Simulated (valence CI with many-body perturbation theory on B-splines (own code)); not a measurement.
Level structure of Ds96+

Method: relativistic CI+MBPT: four valence electrons over a frozen Dirac-Fock core [Ne], radial functions for each j: 11 s, 11 p, 10 d, 8 f, 5 g, 2 h, with the one-electron correlation potential Σ1 (screened to all orders), the two-electron term Σ2, the three-electron term Σ3, Breit, model QED; selected single and double excitations, second order for the rest, scaled by the run's own slope (own B-spline code, finite nucleus).

No measured spectrum was set against this ion. As an estimate, large intervals hold to a few tenths of a per cent, small ones and those within an open d or f shell to about a per cent. Among the levels kept, up to 720 cm⁻¹ of a level comes from second order outside the variational space, and about a tenth of that is noise between levels of different J, which matters for small intervals.

Levels 91 to 135 of 179, with energies above the lowest level, (3s^2 3p1/2^2) J=0. "Leading %" is the weight of the configuration and term that name the level; weights of strongly mixed levels are sums over their largest components and can fall short. In the jj column 3d3/2^4 stands for four electrons in 3d with j = 3/2. Lifetimes count E1, E2, E3, M1 and M2 decay at the calculated energies, and are blank where another channel may lead or the interval is too uncertain; long ones can be off by a factor of two.

| No. | Configuration | Term | J | E (Ry) | Leading % | Lifetime | Second component | Leading jj |
| --- | --- | --- | --- | --- | --- | --- | --- | --- |
| 91 | 3s.3p.3d2 | 3D° | 1 | 515.00 | 46 | 170 fs | 14 % 3s.3p.3d2 3P° | 3s 3p1/2 3d3/2 3d5/2 (96 %) |
| 92 | 3p3.3d | 3P° | 1 | 515.30 | 19 | 68.4 fs | 19 % 3p3.3d 1P° | 3p1/2^2 3p3/2 3d5/2 (66 %) |
| 93 | 3s.3p.3d2 | 3P° | 0 | 515.42 | 49 | 177 fs | 27 % 3s.3p.3d2 5D° | 3s 3p1/2 3d3/2 3d5/2 (99 %) |
| 94 | 3s.3p.3d2 | 3P° | 2 | 516.99 | 23 | 7.88 fs | 16 % 3s.3p.3d2 5D° | 3s 3p1/2 3d3/2 3d5/2 (100 %) |
| 95 | 3s.3p.3d2 | 5D° | 3 | 517.00 | 12 | 6.67 fs | 10 % 3s.3p.3d2 3G° | 3s 3p1/2 3d3/2 3d5/2 (82 %) |
| 96 | 3s.3p.3d2 | 3F° | 4 | 517.84 | 32 | 4.96 fs | 13 % 3s.3p.3d2 5D° | 3s 3p1/2 3d3/2 3d5/2 (83 %) |
| 97 | 3s.3p.3d2 | 3F° | 2 | 519.29 | 12 | 4.67 fs | 10 % 3s.3p.3d2 3P° | 3s 3p1/2 3d3/2 3d5/2 (83 %) |
| 98 | 3s.3p.3d2 | 3G° | 3 | 519.33 | 21 | 5.15 fs | 15 % 3s.3p.3d2 1F° | 3s 3p1/2 3d3/2 3d5/2 (81 %) |
| 99 | 3s.3p.3d2 | 1P° | 1 | 520.86 | 13 | 4.20 fs | 11 % 3s.3p.3d2 3P° | 3s 3p1/2 3d3/2 3d5/2 (71 %) |
| 100 | 3s2.3d2 | 3F | 4 | 528.59 | 77 | 172 fs | 22 % 3s2.3d2 1G | 3s^2 3d5/2^2 (99 %) |
| 101 | 3s2.3d2 | 1D | 2 | 529.90 | 47 | 158 fs | 45 % 3s2.3d2 3P | 3s^2 3d5/2^2 (99 %) |
| 102 | 3s2.3d2 | 1S | 0 | 533.12 | 62 | 140 fs | 37 % 3s2.3d2 3P | 3s^2 3d5/2^2 (98 %) |
| 103 | 3p2.3d2 | 3F | 3 | 539.05 | 34 | 335 fs | 19 % 3p2.3d2 5G | 3p1/2^2 3d3/2 3d5/2 (99 %) |
| 104 | 3p2.3d2 | 3P | 2 | 540.40 | 23 | 320 fs | 19 % 3p2.3d2 3F | 3p1/2^2 3d3/2 3d5/2 (99 %) |
| 105 | 3p2.3d2 | 1G | 4 | 540.74 | 27 | 320 fs | 21 % 3p2.3d2 3H | 3p1/2^2 3d3/2 3d5/2 (99 %) |
| 106 | 3p2.3d2 | 3P | 1 | 541.23 | 38 | 305 fs | 29 % 3p2.3d2 5D | 3p1/2^2 3d3/2 3d5/2 (99 %) |
| 107 | 3s.3p.3d2 | 5D° | 4 | 548.96 | 36 | 165 fs | 20 % 3s.3p.3d2 3F° | 3s 3p1/2 3d5/2^2 (100 %) |
| 108 | 3s.3p.3d2 | 3D° | 2 | 550.86 | 25 | 160 fs | 18 % 3s.3p.3d2 3P° | 3s 3p1/2 3d5/2^2 (100 %) |
| 109 | 3s.3p.3d2 | 3G° | 5 | 551.05 | 42 | 196 fs | 21 % 3s.3p.3d2 5G° | 3s 3p1/2 3d5/2^2 (100 %) |
| 110 | 3s.3p.3d2 | 3D° | 3 | 552.83 | 31 | 169 fs | 22 % 3s.3p.3d2 3F° | 3s 3p1/2 3d5/2^2 (100 %) |
| 111 | 3s.3p.3d2 | 3G° | 4 | 553.20 | 29 | 167 fs | 19 % 3s.3p.3d2 1G° | 3s 3p1/2 3d5/2^2 (100 %) |
| 112 | 3s.3p.3d2 | 3D° | 3 | 553.39 | 37 | 118 fs | 16 % 3s.3p.3d2 3F° | 3s 3p1/2 3d5/2^2 (99 %) |
| 113 | 3s.3p.3d2 | 3F° | 2 | 554.03 | 27 | 131 fs | 24 % 3s.3p.3d2 1D° | 3s 3p1/2 3d5/2^2 (99 %) |
| 114 | 3s.3p.3d2 | 3D° | 1 | 554.15 | 30 | 127 fs | 15 % 3s.3p.3d2 3P° | 3s 3p1/2 3d5/2^2 (99 %) |
| 115 | 3s.3p.3d2 | 3P° | 0 | 554.40 | 75 | 145 fs | 20 % 3s.3p.3d2 5D° | 3s 3p1/2 3d5/2^2 (100 %) |
| 116 | 3s.3p.3d2 | 3P° | 1 | 556.59 | 47 | 125 fs | 20 % 3s.3p.3d2 1P° | 3s 3p1/2 3d5/2^2 (99 %) |
| 117 | 3p2.3d2 | 3F | 4 | 578.40 | 35 | 187 fs | 13 % 3p2.3d2 5D | 3p1/2^2 3d5/2^2 (99 %) |
| 118 | 3p2.3d2 | 3P | 2 | 579.73 | 23 | 168 fs | 16 % 3p2.3d2 1D | 3p1/2^2 3d5/2^2 (99 %) |
| 119 | 3p2.3d2 | 3P | 0 | 582.92 | 62 | 141 fs | 20 % 3p2.3d2 1S | 3p1/2^2 3d5/2^2 (99 %) |
| 120 | 3s.3p3 | 3P° | 2 | 621.06 | 50 | 8.58 fs | 21 % 3s.3p3 5S° | 3s 3p3/2^3 (100 %) |
| 121 | 3s2.3p.4s | 3P° | 0 | 624.29 | 100 | 2.31 fs |  | 3s^2 3p1/2 4s (100 %) |
| 122 | 3s2.3p.4s | 3P° | 1 | 624.55 | 67 | 2.01 fs | 33 % 3s2.3p.4s 1P° | 3s^2 3p1/2 4s (100 %) |
| 123 | 3s.3p3 | 1P° | 1 | 625.44 | 34 | 3.61 fs | 27 % 3s.3p3 3D° | 3s 3p3/2^3 (99 %) |
| 124 | 3s2.3p.4p | 3D | 1 | 634.21 | 74 | 6.16 fs | 22 % 3s2.3p.4p 1P | 3s^2 3p1/2 4p1/2 (100 %) |
| 125 | 3s2.3p.4p | 3P | 0 | 636.83 | 67 | 6.24 fs | 33 % 3s2.3p.4p 1S | 3s^2 3p1/2 4p1/2 (100 %) |
| 126 | 3p4 | 1D | 2 | 645.12 | 20 | 8.50 fs | 16 % 3s.3p2.3d 5P | 3s 3p3/2^2 3d3/2 (70 %) |
| 127 | 3s.3p2.3d | 5P | 1 | 646.18 | 33 | 8.63 fs | 29 % 3p4 3P | 3s 3p3/2^2 3d3/2 (71 %) |
| 128 | 3s.3p2.3d | 3F | 3 | 647.21 | 25 | 7.78 fs | 24 % 3s.3p2.3d 5D | 3s 3p3/2^2 3d3/2 (99 %) |
| 129 | 3p4 | 3P | 1 | 647.68 | 48 | 3.58 fs | 11 % 3s.3p2.3d 5P | 3s 3p3/2^2 3d3/2 (51 %) |
| 130 | 3s.3p2.3d | 3F | 4 | 647.74 | 43 | 7.90 fs | 22 % 3s.3p2.3d 5F | 3s 3p3/2^2 3d3/2 (100 %) |
| 131 | 3s.3p2.4s | 5P | 1 | 648.23 | 39 | 2.33 fs | 33 % 3s.3p2.4s 3S | 3s 3p1/2^2 4s (100 %) |
| 132 | 3p4 | 1D | 2 | 648.24 | 26 | 4.92 fs | 15 % 3s.3p2.3d 5D | 3s 3p3/2^2 3d3/2 (61 %) |
| 133 | 3s.3p2.4s | 3P | 0 | 650.35 | 67 | 2.36 fs | 33 % 3s.3p2.4s 1S | 3s 3p1/2^2 4s (100 %) |
| 134 | 3s.3p2.3d | 3D | 1 | 651.21 | 61 | 4.65 fs | 14 % 3s.3p2.3d 5F | 3s 3p3/2^2 3d3/2 (95 %) |
| 135 | 3s.3p2.3d | 3F | 3 | 652.72 | 32 | 3.15 fs | 29 % 3s.3p2.3d 1F | 3s 3p3/2^2 3d3/2 (99 %) |

Run time: the run behind this took 84 s on one thread of Intel Xeon 6975P-C (Granite Rapids). The host was shared, so the time is rough.
